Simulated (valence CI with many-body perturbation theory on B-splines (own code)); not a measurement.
# E1 transitions of Es17+

Method: configuration interaction combined with many-body perturbation theory (CI+MBPT): four valence electrons over a frozen Dirac-Fock core [Xe] 4f14 5d10, radial functions for each j: 8 s, 8 p, 9 d, 9 f, 6 g, 3 h, 2 i, with the one-electron correlation potential Σ1 (screened to all orders), the two-electron term Σ2, the three-electron term Σ3, Breit, model QED; selected single and double excitations, second order for the rest, scaled by the run's own slope (own B-spline code, finite nucleus).

No measured levels were compared; by estimate terms of the open shell hold to a few per cent of their energy, and close levels can change places; configurations with another count of f electrons can be misplaced by thousands of cm⁻¹. Core correlation moves these levels by up to 20000 cm⁻¹, and in measured spectra 5 to 20 % of such shifts remained as error; rates that hang on mixing are uncertain with them.

Lines 201 to 220 of 220 in falling wavelength, among levels below 267650 cm⁻¹, chosen from the strongest by gf and those to the six lowest levels. Wavelengths and rates use the calculated energies, so an error of 2000 cm⁻¹ moves a line at 401.3 Å by 0.8 % and its rate by three times that or more. Electric multipoles are in the length gauge, E1 and E2 with the static RPA response of the core. Weak lines are less certain than strong ones. Lines between different terms over intervals too small for the method are left out, as are lines whose strength nearly cancels. Where a level lies close to another of its J and parity, the split of strength between their lines is uncertain. The highest levels of a list are the least certain.

Levels are named by their leading jj configuration (3d3/2^4 stands for four electrons in 3d with j = 3/2), which in mixed levels can hold well under half, so a name can repeat and another be missing. Letters in brackets count levels of one name in rising energy.

| λ vac (Å) | Upper | Lower | A (s⁻¹) | log gf | Branch % |
| --- | --- | --- | --- | --- | --- |
| 401.3 | (5f5/2 5f7/2 6s 6p1/2) J=3 | (5f5/2^2 6s^2) J=4 | 4.67e+07 | -2.10 | 4.2 |
| 400.8 | (5f5/2 5f7/2^2 6s) J=5 [a] | (5f5/2^2 6s^2) J=4 | 1.50e+08 | -1.40 | 41.4 |
| 397.4 | (5f5/2^2 5f7/2 6s) J=3 [d] | (5f5/2^2 6s^2) J=4 | 5.66e+06 | -3.03 | 1.0 |
| 396.7 | (5f5/2 5f7/2^2 6s) J=2 | (5f5/2^2 6s^2) J=2 | 1.01e+08 | -1.92 | 32.6 |
| 394.5 | (5f5/2^2 5f7/2 6s) J=3 [e] | (5f5/2^2 6s^2) J=2 | 6.06e+07 | -2.00 | 12.0 |
| 394.3 | (5f5/2 5f7/2 6s 6p1/2) J=2 [a] | (5f5/2^2 6s^2) J=2 | 1.50e+08 | -1.76 | 28.3 |
| 393.9 | (5f5/2^2 5f7/2 6s) J=1 [d] | (5f5/2^2 6s^2) J=2 | 1.59e+08 | -1.96 | 25.3 |
| 389.3 | (5f5/2 5f7/2^2 6s) J=3 | (5f5/2^2 6s^2) J=2 | 1.61e+07 | -2.59 | 2.5 |
| 388.7 | (5f5/2^2 5f7/2 6s) J=5 [c] | (5f5/2^2 6s^2) J=4 | 5.78e+06 | -2.84 | 0.9 |
| 387.8 | (5f5/2 5f7/2 6s 6p1/2) J=2 [b] | (5f5/2^2 6s^2) J=2 | 4.87e+07 | -2.26 | 3.3 |
| 385.5 | (5f5/2 5f7/2^2 6s) J=5 [b] | (5f5/2^2 6s^2) J=4 | 4.68e+06 | -2.94 | 3.5 |
| 385.2 | (5f5/2 5f7/2 6s 6p1/2) J=1 | (5f5/2^2 6s^2) J=2 | 1.62e+08 | -1.97 | 25.5 |
| 383.3 | (5f5/2 5f7/2^2 6s) J=4 | (5f5/2^2 6s^2) J=4 | 1.04e+07 | -2.69 | 1.7 |
| 382.6 | (5f5/2^2 5f7/2 6s) J=3 [e] | (5f5/2^2 6s^2) J=4 | 1.26e+07 | -2.71 | 2.5 |
| 380.4 | (5f5/2^2 5f7/2 6s) J=4 [c] | (5f5/2^2 6s^2) J=4 | 1.22e+08 | -1.62 | 25.9 |
| 378.4 | (5f5/2 5f7/2 6s 6p1/2) J=4 [b] | (5f5/2^2 6s^2) J=4 | 1.27e+08 | -1.61 | 7.5 |
| 377.7 | (5f5/2 5f7/2^2 6s) J=3 | (5f5/2^2 6s^2) J=4 | 3.16e+05 | -4.33 | 0.0 |
| 376.3 | (5f5/2 5f7/2 6s 6p1/2) J=5 [b] | (5f5/2^2 6s^2) J=4 | 7.50e+07 | -1.76 | 2.9 |
| 375.3 | (5f5/2 5f7/2 6s 6p1/2) J=4 [c] | (5f5/2^2 6s^2) J=4 | 9.53e+06 | -2.74 | 0.7 |
| 375.1 | (5f5/2 5f7/2 6s 6p1/2) J=5 [c] | (5f5/2^2 6s^2) J=4 | 2.39e+08 | -1.26 | 10.2 |

Cost: the run behind this needed 9.9 min of wall time on one thread of Intel Xeon at 2.3 GHz. The host was shared with other jobs, which can slow a run.
